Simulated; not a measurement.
Program: an electronic-structure code. Geometries: PBE0-D4/def2-TZVP. ΔE: electronic, gas phase. CCSD(T)/CBS adds triple-zeta CCSD(T) − MP2 to the extrapolated MP2 energy (def2 sets, frozen cores). This one scheme is used for every species. Double bonds are as drawn, so ΔE can hold a change between cis and trans. DFT in def2-TZVPP. B3LYP here is the variant with VWN-RPA as its local correlation; programs differ in this. One conformer a species, not always the lowest.

Consider the substitution at a C–Si bond: `O[SiH](O)/C=C\[SiH2]Cl` + NH₃ → `N/C=C/[SiH2]Cl` + `O[SiH2]O`.

```json
{"level": "PBE-D4", "ΔE (kJ/mol)": "19.1", "difference from CCSD(T)/CBS": "-16.3"}
{"level": "B3LYP-D4", "ΔE (kJ/mol)": "24.3", "difference from CCSD(T)/CBS": "-11.1"}
{"level": "ωB97X-V", "ΔE (kJ/mol)": "24.0", "difference from CCSD(T)/CBS": "-11.4"}
{"level": "ωB97M-V", "ΔE (kJ/mol)": "29.9", "difference from CCSD(T)/CBS": "-5.5"}
{"level": "B2PLYP", "ΔE (kJ/mol)": "19.4", "difference from CCSD(T)/CBS": "-16.0"}
{"level": "PBE", "ΔE (kJ/mol)": "10.4", "difference from CCSD(T)/CBS": "-25.0"}
{"level": "PBE0", "ΔE (kJ/mol)": "13.4", "difference from CCSD(T)/CBS": "-22.0"}
{"level": "B3LYP", "ΔE (kJ/mol)": "10.3", "difference from CCSD(T)/CBS": "-25.1"}
{"level": "HF/def2-TZVPP", "ΔE (kJ/mol)": "11.0", "difference from CCSD(T)/CBS": "-24.4"}
{"level": "MP2/def2-TZVPP", "ΔE (kJ/mol)": "31.4", "difference from CCSD(T)/CBS": "-4.0"}
{"level": "SCS-MP2/def2-TZVPP", "ΔE (kJ/mol)": "28.9", "difference from CCSD(T)/CBS": "-6.5"}
{"level": "CCSD(T)/def2-TZVPP", "ΔE (kJ/mol)": "34.3", "difference from CCSD(T)/CBS": "-1.1"}
{"level": "HF/def2-QZVPP", "ΔE (kJ/mol)": "10.2", "difference from CCSD(T)/CBS": "-25.2"}
{"level": "MP2/def2-QZVPP", "ΔE (kJ/mol)": "31.8", "difference from CCSD(T)/CBS": "-3.6"}
{"level": "HF/CBS(def2)", "ΔE (kJ/mol)": "10.1", "difference from CCSD(T)/CBS": "-25.3"}
{"level": "CCSD/CBS(def2)", "ΔE (kJ/mol)": "33.2", "difference from CCSD(T)/CBS": "-2.2"}
{"level": "CCSD(T)/CBS", "ΔE (kJ/mol)": "35.4", "difference from CCSD(T)/CBS": "0"}
```

Largest T1 diagnostic among the species: 0.011.

From PBE to PBE0 (25 % exact exchange), in def2-TZVPP and without D4, ΔE moves by +3.1 kJ/mol. The D4 term adds +14.0 kJ/mol with B3LYP and +7.8 kJ/mol with PBE0; it sums over pairs of atoms, weighted by their polarisabilities, and B3LYP, whose exchange is more repulsive, gets the larger term. In def2-TZVPP, CCSD(T) changes the Hartree–Fock value by +23.2 kJ/mol (the triples alone add +2.2 kJ/mol) and MP2 changes it by +20.4 kJ/mol.

CCSD(T)/CBS has its own doubt, a few kJ/mol and more with outer-core shells, so smaller differences from it don't rank the levels.

Wall times of runs on species here (4 to 14 atoms): PBE-D4/def2-TZVPP single point (4 runs), 0.95 to 3.8 s each on 2 to 4 threads, plus one NVIDIA H100 GPU for one of the runs; B97M-V/def2-TZVPP single point (2 runs), 1.2 to 3.2 s each on 2 to 4 threads; CCSD(T)/def2-QZVPP single point, 10 s on 2 threads; PBE0-D4/def2-TZVP vibrational analysis (2 runs), 7.5 to 27 s each on 2 to 4 threads. They ran on various AMD EPYC and Arm Neoverse processors. The hosts and some GPUs were shared, so the times are rough. The program was a development build.
